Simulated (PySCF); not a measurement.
Species: C5H10O3Si.
InChI=1S/C5H10O3Si/c1-3-9(6-2)7-4-5-8-9/h3H,1,4-5H2,2H3

The closed-shell ground state was solved at several levels (PySCF, density fitting, gas phase, non-relativistic). One conformer (not necessarily the lowest) at the PBE0-D3(BJ)/def2-SVP geometry, without solvent, vibrations or thermal averaging.

```tsv
level	basis functions	HOMO (eV)	LUMO (eV)	gap (eV)	dipole (D)
CAM-B3LYP/def2-SVPD	273	-9.20	0.49	9.69	1.27
KT3/pcSseg-1	210	-6.30	-1.55	4.75	1.20
```

(1) What might PBE0/pcSseg-1 (210 basis functions) give for the same quantities?

(2) Over all these levels, which gives the widest orbital gap and which the narrowest?

(3) How far do the dipole and the HOMO energy spread over the levels?

## Answers

(1) HOMO -7.69 eV, LUMO -0.60 eV, gap 7.09 eV, dipole 1.31 D.

(2) CAM-B3LYP/def2-SVPD (range-separated hybrid) has the widest, 9.69 eV, and KT3/pcSseg-1 (GGA) the narrowest, 4.75 eV. Functional and basis both differ between the two, so the spread mixes both effects.

(3) The dipole runs from 1.20 to 1.31 D (mean 1.26 D) and the HOMO from -9.20 to -6.30 eV.

Wall time of the runs with 19 atoms in the input: PBE0/pcSseg-1 NMR shielding, 35 s; KT3/pcSseg-1 NMR shielding, 44 s; TDDFT CAM-B3LYP/def2-SVPD, 9 min. They ran on one thread of Arm Neoverse V2. This isn't a like-for-like benchmark. The hosts were shared with other jobs.
